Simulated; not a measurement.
The gradient vanishes at this geometry of SbH2 (point group C2v).

```xyz
3

Sb     0.0000     0.0000    -0.8009
H      1.2102     0.0000     0.4004
H     -1.2102     0.0000     0.4004
```
Charge 0, spin multiplicity 2.

### Question
Is this stationary point a minimum or a saddle point for frozen-core CCSD(T)/def2-TZVP with def2 ECPs, unrestricted? Give the evidence from the Hessian.

### Answer
Minimum. Harmonic wavenumbers (cm⁻¹): 853, 1967, 1974. At this point <S²> of the reference = 0.77. Frozen orbitals beyond the core potentials: 4. Spin–orbit coupling is left out, which matters for heavy atoms.
